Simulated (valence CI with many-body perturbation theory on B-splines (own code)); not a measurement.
**Valence orbitals of Cf³⁴⁺**

Calculated by relativistic CI+MBPT: four valence electrons over a frozen Dirac-Fock core [Kr] 4d10 4f14, a basis of 11 s, 11 p, 10 d, 8 f, 5 g, 2 h functions for each j, with the one-electron correlation potential Σ1 (screened to all orders), the two-electron term Σ2, the three-electron term Σ3, Breit, model QED; selected single and double excitations, second order for the rest, scaled by the run's own slope (own B-spline code, finite nucleus).

No measured spectrum was set against this ion. As an estimate, large intervals hold to a few tenths of a per cent, small ones and those within an open d or f shell to about a per cent. The list stops below the first excitations out of the core.

These are the spectroscopic orbitals of the CI (the correlating ones are not listed), shaped by the core and the other valence electrons. h is the expectation value of the core's Dirac-Fock operator, without the valence repulsion; Σ1 is computed up to l = 3 at one energy for each symmetry, that of its lowest orbital but kept below the first core excitation, so for empty shells it is not the orbital's own correlation shift; Breit and QED include the response of the core.

| Orbital | h (hartree) | Σ1 (cm⁻¹) | Breit (cm⁻¹) | QED (cm⁻¹) | ⟨r⟩ (bohr) |
| --- | --- | --- | --- | --- | --- |
| 5s1/2 | -53.686 | -26012 | 11750 | 9335 | 0.5505 |
| 6s1/2 | -32.771 | -8873 | 5317 | 4257 | 0.9039 |
| 7s1/2 | -22.171 | -4257 | 2816 | 2298 | 1.344 |
| 8s1/2 | -16.015 | -2430 | 1701 | 1392 | 1.867 |
| 9s1/2 | -12.114 | -1532 | 1108 | 908 | 2.475 |
| 10s1/2 | -9.4843 | -1032 | 762 | 626 | 3.170 |
| 5p1/2 | -50.687 | -26003 | 17872 | 1316 | 0.5601 |
| 6p1/2 | -31.258 | -8925 | 8108 | 600 | 0.9270 |
| 7p1/2 | -21.308 | -4379 | 4355 | 331 | 1.376 |
| 8p1/2 | -15.476 | -2529 | 2662 | 203 | 1.910 |
| 9p1/2 | -11.756 | -1607 | 1748 | 134 | 2.530 |
| 10p1/2 | -9.2343 | -1089 | 1210 | 92.6 | 3.235 |
| 5p3/2 | -46.505 | -19754 | 8398 | 1627 | 0.6138 |
| 6p3/2 | -29.248 | -7372 | 3974 | 774 | 0.9933 |
| 7p3/2 | -20.174 | -3751 | 2558 | 436 | 1.456 |
| 8p3/2 | -14.772 | -2211 | 1586 | 271 | 2.003 |
| 9p3/2 | -11.288 | -1424 | 1052 | 180 | 2.636 |
| 10p3/2 | -8.9077 | -974 | 734 | 125 | 3.355 |
| 5d3/2 | -41.861 | -17330 | 6467 | -353 | 0.6350 |
| 6d3/2 | -26.857 | -6925 | 3171 | -169 | 1.036 |
| 7d3/2 | -18.782 | -3675 | 1830 | -96.4 | 1.519 |
| 8d3/2 | -13.89 | -2220 | 1156 | -60.4 | 2.087 |
| 9d3/2 | -10.694 | -1454 | 777 | -40.3 | 2.740 |
| 5d5/2 | -41.086 | -16031 | 4196 | -2.7 | 0.6489 |
| 6d5/2 | -26.467 | -6514 | 2052 | 1.6 | 1.053 |
| 7d5/2 | -18.556 | -3476 | 1213 | 1.9 | 1.539 |
| 8d5/2 | -13.747 | -2106 | 765 | 1.6 | 2.110 |
| 9d5/2 | -10.597 | -1382 | 514 | 1.3 | 2.766 |
| 5f5/2 | -35.429 | -13497 | 1927 | -332 | 0.6782 |
| 6f5/2 | -23.586 | -5977 | 1050 | -174 | 1.109 |
| 7f5/2 | -16.874 | -3307 | 631 | -104 | 1.622 |
| 8f5/2 | -12.676 | -2049 | 410 | -66.8 | 2.220 |
| 5f7/2 | -35.224 | -13016 | 847 | -195 | 0.6834 |
| 6f7/2 | -23.478 | -5758 | 439 | -102 | 1.115 |
| 7f7/2 | -16.809 | -3182 | 262 | -60.8 | 1.629 |
| 8f7/2 | -12.634 | -1969 | 167 | -39.1 | 2.228 |
| 5g7/2 | -30.047 |  | 379 | -63.5 | 0.6986 |
| 6g7/2 | -20.904 |  | 217 | -49.4 | 1.153 |
| 7g7/2 | -15.311 |  | 125 | -34.2 | 1.692 |
| 5g9/2 | -30.025 |  | -64.6 | -31.7 | 0.6998 |
| 6g9/2 | -20.885 |  | -68.4 | -28.2 | 1.155 |
| 7g9/2 | -15.297 |  | -51.8 | -20.1 | 1.695 |
| 6h9/2 | -20.032 |  |  |  | 1.097 |
| 6h11/2 | -20.025 |  |  |  | 1.097 |

Among the shells of the start configuration 5s2 5p2, Σ1 is largest in size for 5s1/2, where it is 0.22 % of h.

Lowest root of each symmetry, sizes in configuration state functions:

```tsv
J	Parity	Roots	Reference	Variational	Second order	Change by selected CI (cm⁻¹)	Change by second order (cm⁻¹)
0	even	2	52	4953	49163	-4986	-3
1	even	2	118	13736	133550	-3934	-9
2	even	3	167	20847	208163	-4260	-10
1	odd	2	126	14860	179071	-5242	-12
2	odd	3	164	23569	233242	-4321	-10
```

Timing: the calculation behind this took 75 s on one thread of Arm Neoverse V2. The host was shared with other jobs, which can slow a run.
